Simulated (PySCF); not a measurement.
Compound: C2H10AsNSi.
Z-matrix (Å and degrees, PBE0-D3(BJ)/def2-SVP geometry), rows numbered from 1:
```
C 
C   1  1.5180
As  2  1.9859  1  117.23
Si  3  2.3642  2   97.82  1   -49.92
N   4  1.7307  3  105.86  2  -169.44
H   1  1.1028  2  111.13  3  -177.30
H   1  1.1015  2  111.85  3    62.96
H   1  1.1011  2  111.48  3   -57.25
H   2  1.1023  1  111.14  3  -121.02
H   2  1.1017  1  110.90  3   121.09
H   3  1.5262  2   96.34  1    44.86
H   4  1.5077  3  105.43  2   -45.13
H   4  1.4957  3  115.73  2    72.31
H   5  1.0137  4  119.67  3    46.44
H   5  1.0137  4  120.51  3  -168.56
```

Linear response at B3LYP/def2-SVPD (PySCF, frozen core in the response, non-relativistic). Relativistic effects, spin–orbit coupling among them, are left out although an element past zinc is present.

Static isotropic polarisability: 96.84 au (14.35 Å³), principal values 81.1, 96.8, 112.6 au.

Q: What is the polarisability at 1064 nm and at the sodium D line?

A: 97.98 au at 1064 nm (+1.2 %), 100.73 au at 589.3 nm (+4.0 %). The rise at 589.3 nm is 3.41 times that at 1064 nm; a pure ω² law gives 3.26. The lowest singlet lies at 228 nm, shorter than both wavelengths.

Q: What is the isotropic C6 coefficient between two such molecules, C6 = (3/π)∫α(iω)² dω?

A: 3245 au (Eh·bohr⁶) by a ten-point quadrature over imaginary frequencies, which is 1940 eV·Å⁶ or 187 J·nm⁶/mol.

Q: Which effective excitation energy ω̄ makes London's formula C6 = (3/4)α²ω̄ exact here?

A: ω̄ = 4·C6/(3α²) = 0.461 Eh = 12.6 eV. A one-pole form α(ω) = α/(1 − ω²/ω̄²) fitted to the 1064 nm value gives 10.8 eV. London's choice of the ionisation energy (8.57 eV, ΔSCF at the same level) gives C6 = 2220 au, 32 % too low.

Q: What three-body coefficient follows from the one-pole estimate C9 = (3/4)·α·C6?

A: 236000 au. This is an estimate from the two numbers above, not a computed integral.

Q: How many electrons N does the Slater–Kirkwood formula C6 = (3/4)·√N·α^(3/2) need to give this C6?

A: N = (4·C6/3)²/α³ = 20.6; the species has 76 electrons in all.

Q: What n − 1 at the D line would an ideal gas of it have at 273.15 K and 1 atm (2.6868 × 10¹⁹ cm⁻³), by n − 1 = 2π·N·α′?

A: 25.20 × 10⁻⁴, a formal value whether or not that pressure can be reached.

Q: What molar refraction at the D line follows from R = (4π/3)·N_A·α′, with α′ the polarisability volume?

A: α′ = 14.93 Å³ gives R = 37.65 cm³/mol, for isolated, non-vibrating species.

Q: The lowest 6 singlets have (eV, f): 5.45, 0.050; 5.65, 0.009; 5.89, 0.022; 6.32, 0.091; 6.39, 0.109; 6.63, 0.054. What share of the static polarisability do they carry in the sum over states α = Σ f/ω²?

A: 6.49 au, 6.7 % of α; the largest term, 1.98 au, is that of the state at 6.39 eV. Their oscillator strengths add up to 0.33. Higher states carry the rest.

Q: How anisotropic is the static polarisability, by Δα² = ½[(α1 − α2)² + (α2 − α3)² + (α3 − α1)²]?

A: Δα = 27.2 au, or 0.28 of the isotropic value.

One conformer stands for the species.

Of two timed runs behind this (TDDFT B3LYP/def2-SVPD; inputs of 15 atoms), the shorter needed 27 s of wall time and the longer 2.2 min, on one thread of Arm Neoverse V1 (where recorded). Some hosts were shared with other jobs.
